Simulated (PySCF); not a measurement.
## Spinor energies of At⁷⁶⁺ (astatine, charge +76)

Start: [He] 2s2 2p5; 2p1/2 filled at m_j = -1/2, +1/2; 2p3/2 filled at m_j = -1/2, +1/2, +3/2. Calculated with PySCF 2.14 in an uncontracted even-tempered set (16 s from 67 bohr⁻², ratio 2.4; 13 p from 87 bohr⁻², ratio 2.4; 5 d from 300 bohr⁻², ratio 2.6; 4 f from 450 bohr⁻², ratio 2.6): generalised Hartree-Fock with the X2C-1e Hamiltonian and a Gaussian nucleus; one run each with spin-orbit coupling (SO) switched off, then screened by Boettger's factors.

```csv
spinor shell,electrons,"ε, spin-free (eV)","ε, screened SO (eV)",weight of nominal j (screened SO),"rms radius, screened SO (bohr)"
1s1/2,2,-104244.3,-104185.8,1.000,0.0172
2s1/2,2,-24903.7,-24887.2,1.000,0.0680
2p1/2,2,-22385.5,-24351.2,1.000,0.0572
2p3/2,3,-22385.5,-21641.5,1.000,0.0653
```

```json
{"quantity": "E (hartree)", "spin-free": "-14273.14628", "screened SO": "-14337.99472"}
{"quantity": "M_J", "spin-free": "3/2", "screened SO": "3/2"}
{"quantity": "⟨J²⟩", "spin-free": "3.750", "screened SO": "3.750"}
{"quantity": "⟨L²⟩", "spin-free": "2.000", "screened SO": "2.049"}
{"quantity": "⟨S²⟩", "spin-free": "0.750", "screened SO": "0.799"}
```

Each row is a mean over spinors that exchange with the open shell spreads, by up to 77.496 eV (2s1/2).

Breit and QED terms are absent; they matter most for the inner s and p1/2 levels.

Densities and radii are taken from the X2C orbitals without a picture-change correction, which distorts them close to the nucleus.

Without spin-orbit coupling the j labels of p, d and f shells carry no meaning; the spin-free column gives the mean over the occupied spinors of each nl shell.
